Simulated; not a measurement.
Two structures of C$_{4}$H$_{12}$Si, closed shell, reached by relaxing down either side of one saddle point (PBE0-D4/def2-TZVP). Energies are electronic, without zero-point energy. Basis: def2-TZVPP and def2-QZVPP; cores frozen in the correlated methods. Extrapolation: Hartree–Fock as exp(−7.88 √X), correlation as X^−2.97. First:

```xyz
17
angstrom
Si -0.0000 -0.0000 0.0000
C 1.4318 0.7856 0.9227
C 0.6011 -0.6428 -1.6566
H 1.3881 -1.3910 -1.5279
C -1.3435 1.2797 -0.2760
C -0.6895 -1.4226 1.0099
H 1.8572 1.6186 0.3564
H 1.1110 1.1728 1.8937
H 2.2316 0.0616 1.1010
H -0.2130 -1.1093 -2.2182
H 1.0078 0.1659 -2.2700
H -1.7164 1.6721 0.6740
H -0.9699 2.1245 -0.8612
H -2.1926 0.8509 -0.8153
H -1.0466 -1.0785 1.9844
H 0.0718 -2.1876 1.1855
H -1.5292 -1.9001 0.4975
```

Second:

```
17
angstrom
Si -0.7923 -0.4588 -0.7507
C 2.1507 0.9081 1.2690
C -0.0741 -0.9674 -2.2040
H 1.9461 0.5931 0.2450
C -1.5733 1.2181 -0.5450
C -0.8535 -1.5238 0.7741
H 3.0090 1.5794 1.2765
H 1.2843 1.4295 1.6772
H 2.3698 0.0331 1.8810
H 0.3805 -1.9454 -2.3145
H -0.0433 -0.3380 -3.0863
H -1.0721 1.7875 0.2423
H -1.5071 1.7838 -1.4757
H -2.6269 1.1309 -0.2666
H -0.3358 -1.0397 1.6064
H -0.3770 -2.4866 0.5832
H -1.8851 -1.7037 1.0881
```

Task: Which bonds change from the first to the second?

Result: C₄H₁₂Si (C[Si](C)(C)C) → C₃H₈Si (C=[Si](C)C) + CH₄; bonds formed: C2–H4; bonds broken: Si1–C2, C3–H4.

Task: Give the saddle point's structure and its height above each. (To be estimated.)

Result: Computed: 4.050 eV above the first and 1.855 eV above the second (CCSD(T) at an estimated basis limit (MP2 extrapolated from triple and quadruple zeta, plus CCSD(T) − MP2 in triple zeta)).
Si1  (-0.320, -0.200, -0.312)
C2  (1.523, 0.581, 0.693)
C3  (0.437, -0.721, -1.795)
H4  (1.317, 0.019, -0.526)
C5  (-1.294, 1.384, -0.274)
C6  (-0.773, -1.433, 1.005)
H7  (2.038, 1.471, 0.328)
H8  (0.860, 0.895, 1.505)
H9  (2.238, -0.137, 1.098)
H10  (0.728, -1.755, -1.946)
H11  (0.390, -0.115, -2.694)
H12  (-1.443, 1.773, 0.735)
H13  (-0.799, 2.148, -0.877)
H14  (-2.276, 1.198, -0.721)
H15  (-0.897, -0.982, 1.992)
H16  (-0.015, -2.216, 1.068)
H17  (-1.716, -1.909, 0.722)
(Å)

T1 diagnostic: at most 0.012.

For scale, one of the runs: CCSD(T)/def2-TZVPP, 334 basis functions, launched by `dft run in.yaml --threads 8 --pin off --events-out ev --progress --plain --max-ram 19148MiB`. Hardware: 8 CPU threads of an Intel Xeon 6975P-C, shared host. Wall time 66 s; peak host memory 17 GiB.
